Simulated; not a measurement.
Species: Ce II. Configuration: [Xe] 4f1.5 5d1.5 (fractional occupations, a model configuration). All-electron calculation, Dirac Kohn-Sham, PBEsol, spin-unpolarised, spherical densities, finite nucleus; open shells fill j = l - 1/2 first; Fermi nuclear charge, rms radius 4.8771 fm. Program: a radial shooting solver on a logarithmic mesh with Libxc functionals.

Unscreened Slater integrals over Kohn-Sham orbitals (hartree). Large and small components are both included. Empty in this configuration: 5d5/2.

F0(5d3/2,5d3/2): 0.31081
F2(5d3/2,5d3/2): 0.15736
F0(5d3/2,4f5/2): 0.39689
F2(5d3/2,4f5/2): 0.10903
G1(5d3/2,4f5/2): 0.070909
G3(5d3/2,4f5/2): 0.050598
F0(5d3/2,5p3/2): 0.37152
F2(5d3/2,5p3/2): 0.17051
G1(5d3/2,5p3/2): 0.19513
G3(5d3/2,5p3/2): 0.11936
F0(5d3/2,5p1/2): 0.37597
G1(5d3/2,5p1/2): 0.18337
F0(5d3/2,5d5/2): 0.30771
F2(5d3/2,5d5/2): 0.15569
G2(5d3/2,5d5/2): 0.15564
G4(5d3/2,5d5/2): 0.10115
F0(4f5/2,4f5/2): 0.80280
F2(4f5/2,4f5/2): 0.36325
F4(4f5/2,4f5/2): 0.22454
F0(4f5/2,5p3/2): 0.57058
F2(4f5/2,5p3/2): 0.21483
G2(4f5/2,5p3/2): 0.13238
G4(4f5/2,5p3/2): 0.097900
F0(4f5/2,5p1/2): 0.59195
G2(4f5/2,5p1/2): 0.14587
F0(4f5/2,5d5/2): 0.39013
F2(4f5/2,5d5/2): 0.10533
F4(4f5/2,5d5/2): 0.054144
G1(4f5/2,5d5/2): 0.067425
G3(4f5/2,5d5/2): 0.048280
G5(4f5/2,5d5/2): 0.035344
F0(5p3/2,5p3/2): 0.49384
F2(5p3/2,5p3/2): 0.26537
F0(5p3/2,5p1/2): 0.50557
G2(5p3/2,5p1/2): 0.26990
F0(5p3/2,5d5/2): 0.36610
F2(5p3/2,5d5/2): 0.16594
G1(5p3/2,5d5/2): 0.18734
G3(5p3/2,5d5/2): 0.11464
F0(5p1/2,5p1/2): 0.51843
F0(5p1/2,5d5/2): 0.37032
G3(5p1/2,5d5/2): 0.10761
F0(5d5/2,5d5/2): 0.30470
F2(5d5/2,5d5/2): 0.15415
F4(5d5/2,5d5/2): 0.10015

The calculation behind this took 0.2 s on one thread (processor not recorded).
